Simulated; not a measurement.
Results of a calculation; reference values are marked as such.
Cm51+, 45 electrons, occupied as [Kr] 4d9 (the NIST ground configuration).

Code: a radial shooting solver on a logarithmic mesh with Libxc functionals. Model: scalar-relativistic Kohn-Sham, PBEsol, spin-polarised, spherical densities, finite nucleus; open shells are filled with parallel spins first (spin-orbit coupling, left out, can overturn this in heavy ions); Fermi nuclear charge, rms radius 5.8153 fm.

Energy parts (Ry):
| part | energy |
|---|---|
| total | -58749.3968 |
| kinetic | 70978.3320 |
| electron-nucleus | -141222.1280 |
| Hartree | 12288.4362 |
| exchange-correlation | -794.0369 |

Orbitals (lengths in bohr, moments of r in powers of bohr):
| orbital | occ. | eigenvalue (Ry) | <1/r> |
|---|---|---|---|
| 1s up | 1 | -9642.304 | 132.5 |
| 1s down | 1 | -9642.301 | 132.5 |
| 2s up | 1 | -1983.845 | 31.28 |
| 2s down | 1 | -1983.736 | 31.28 |
| 2p up | 3 | -1657.541 | 25.51 |
| 2p down | 3 | -1657.446 | 25.51 |
| 3s up | 1 | -643.2237 | 11.58 |
| 3s down | 1 | -643.1630 | 11.58 |
| 3p up | 3 | -552.9980 | 9.978 |
| 3p down | 3 | -552.9318 | 9.979 |
| 3d up | 5 | -480.9031 | 9.201 |
| 3d down | 5 | -480.8083 | 9.200 |
| 4s up | 1 | -284.8584 | 5.438 |
| 4s down | 1 | -284.6277 | 5.438 |
| 4p up | 3 | -252.6342 | 4.828 |
| 4p down | 3 | -252.4090 | 4.827 |
| 4d up | 5 | -224.1933 | 4.467 |
| 4d down | 4 | -223.9657 | 4.466 |
| 5s up | 0 | -158.7304 | 3.046 |
| 5s down | 0 | -158.6218 | 3.044 |
| 5p up | 0 | -144.5935 | 2.772 |
| 5p down | 0 | -144.4970 | 2.770 |

The highest occupied level is 4d down at -3047.2 eV. The spin density at the nucleus is -36.87 e/bohr^3 (1s -5.47, 2s -39.08, 3s 1.25, 4s 6.43). Summed over all electrons, <r^2> = 2.097 bohr^2, which gives a Langevin (diamagnetic) susceptibility term of -1.66 x 10^-6 cm^3/mol. The electron density at the nucleus is 9.629e+06 e/bohr^3 (large components only).

The calculation behind this needed 0.22 s of wall time on one thread (processor not recorded).
